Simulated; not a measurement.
Gas-phase electronic energies from the program, PBE0-D4/def2-TZVP geometries. CCSD(T)/CBS adds triple-zeta CCSD(T) − MP2 to the extrapolated MP2 energy (def2 sets, frozen cores). This one scheme is used for every species. DFT in def2-TZVPP. B3LYP here is the variant with VWN-RPA as its local correlation; programs differ in this. Each species was taken in one conformer, which may not be the lowest.

Reaction (cleavage of the Al–B bond): `[CH3][AlH][BH]O` + `O[SiH2][SiH3]` → `[CH3][AlH][O][SiH2][SiH3]` + `BO`

`[CH3][AlH][BH]O`:

```xyz
10

C     1.136    0.807    0.952
Al    0.715   -0.417   -0.525
B    -1.352   -0.872   -1.015
O    -2.386   -0.320   -0.330
H     1.707    1.667    0.582
H     0.269    1.199    1.491
H     1.782    0.312    1.687
H     1.951   -1.037   -1.322
H    -1.709   -1.615   -1.893
H    -2.115    0.275    0.374
```

`O[SiH2][SiH3]`:

Z-matrix (Å, degrees):
```
Si
Si 1 2.347
O 1 1.654 2 112.4
H 1 1.484 2 110.6 3 117.6
H 1 1.493 2 108.5 3 -123.5
H 2 1.489 1 110.0 3 177.8
H 2 1.491 1 110.1 3 58.6
H 2 1.488 1 111.4 3 -61.5
H 3 0.958 1 117.6 2 -58.8
```

`[CH3][AlH][O][SiH2][SiH3]`:

Cartesian coordinates in Å:
```
C 1.928 -0.666 1.152
Al 0.259 -0.231 2.048
O -1.064 0.248 1.106
Si -1.835 0.593 -0.286
Si -0.430 0.272 -2.139
H 2.713 -0.961 1.852
H 1.788 -1.486 0.440
H 2.297 0.187 0.574
H 0.016 -0.284 3.609
H -3.037 -0.277 -0.427
H -2.304 2.008 -0.267
H 0.773 1.149 -2.050
H 0.041 -1.140 -2.207
H -1.145 0.588 -3.407
```

`BO`:

```xyz
5

B     0.259   -0.311   -0.116
O    -0.710    0.612   -0.276
H     0.533   -0.976   -1.072
H     0.810   -0.444    0.944
H    -0.892    1.118    0.520
```

| level | ΔE (kJ/mol) | difference from CCSD(T)/CBS |
| --- | --- | --- |
| PBE-D4 | -198.1 | 19.3 |
| ωB97X-V | -214.9 | 2.5 |
| ωB97M-V | -218.9 | -1.5 |
| PBE | -193.3 | 24.1 |
| PBE0 | -201.1 | 16.3 |
| B3LYP | -215.2 | 2.2 |
| HF/def2-TZVPP | -233.2 | -15.8 |
| SCS-MP2/def2-TZVPP | -227.1 | -9.7 |
| CCSD(T)/def2-TZVPP | -217.6 | -0.2 |
| CCSD/CBS(def2) | -219.3 | -1.9 |
| CCSD(T)/CBS | -217.4 | 0 |

Largest T1 diagnostic among the species: 0.014.

The D4 term adds −7.4 kJ/mol with B3LYP and −4.5 kJ/mol with PBE0; it sums over pairs of atoms, weighted by their polarisabilities, and B3LYP, whose exchange is more repulsive, gets the larger term. From PBE to PBE0 (25 % exact exchange), in def2-TZVPP and without D4, ΔE moves by −7.7 kJ/mol.

CCSD(T)/CBS has its own doubt, a few kJ/mol and more with outer-core shells, so smaller differences from it don't rank the levels.

Wall times of runs on species here (5 to 14 atoms): PBE-D4/def2-TZVPP single point (4 runs), 0.75 to 4.3 s each on 2 to 4 threads; PBE0-D4/def2-TZVPP single point (4 runs), 0.65 to 6 s each on 2 to 4 threads; wB97X-V/def2-TZVPP single point (4 runs), 2.3 to 15 s each on 2 to 4 threads; wB97M-V/def2-TZVPP single point (4 runs), 2.7 to 23 s each on 2 to 4 threads; PBE0-D4/def2-TZVP relaxation (4 runs), 3.9 s to 4.4 min each on 2 to 4 threads; PBE0-D4/def2-TZVP vibrational analysis (3 runs), 13 s to 2.4 min each on 2 threads. They ran on AMD EPYC 7R13 or Arm Neoverse V1 (where recorded). Some hosts were shared, and the program was a development build.
